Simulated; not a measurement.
**One elementary step**

Start structure (CH₅ClF₂Si, singlet), relaxed at PBE0-D4/def2-TZVP:

Si1  (-1.263, 1.134, -1.052)
Cl2  (-0.295, 2.405, 0.179)
F3  (-0.211, 0.398, -1.967)
F4  (-2.001, 0.039, -0.189)
H5  (-2.236, 1.839, -1.889)
H6  (1.451, -0.235, 1.497)
C7  (1.201, -1.163, 0.984)
H8  (1.421, -1.061, -0.079)
H9  (1.792, -1.978, 1.400)
H10  (0.141, -1.378, 1.117)
(Å)

The step: SiHClF₂ ([F][SiH]([F])[Cl]) + CH₄ → CH₄F₂Si ([CH3][SiH]([F])[F]) + HCl; bonds formed: Si1–C7, Cl2–H6; bonds broken: Si1–Cl2, H6–C7. Computed with an electronic-structure code (basis: def2-TZVPP and def2-QZVPP); correlated methods freeze the cores. Extrapolation: Hartree–Fock as exp(−7.88 √X), correlation as X^−2.97. Energies below are by CCSD(T) at an estimated basis limit (MP2 extrapolated from triple and quadruple zeta, plus CCSD(T) − MP2 in triple zeta).

What are the electronic barrier and the energy of the step, from the start structure to the end structure? (To be estimated.)

Computed: Barrier 273.6 kJ/mol; step energy 88.0 kJ/mol (uphill); reverse barrier, their difference, 185.5 kJ/mol. Barrier and step energy count from the start structure, the reverse barrier from the end structure.

The saddle point: One imaginary mode of 623i cm⁻¹.
```tsv
pair	start (Å)	saddle (Å)	end (Å)
Si1–C7	3.94	2.07	1.84
Cl2–H6	3.43	1.70	1.28
Si1–Cl2	2.02	2.46	4.24
H6–C7	1.09	1.28	3.39
```

Zero-point energy (harmonic, PBE0-D4): ZPE is 163.3 kJ/mol at the start and 156.0 kJ/mol at the saddle, so the barrier goes from 273.6 to 266.3 kJ/mol.

No T1 diagnostic of these runs exceeds 0.012.

Labels in which every atom is bracketed show which atoms are joined, not bond orders.

For scale, one of the runs: CCSD(T)/def2-TZVPP, 247 basis functions, launched by `dft run in.yaml --threads 8 --pin off --events-out ev --progress --plain --max-ram 19148MiB`. Hardware: 8 CPU threads of an Intel Xeon 6975P-C, shared host. Wall time 21 s; peak host memory 5.7 GiB.
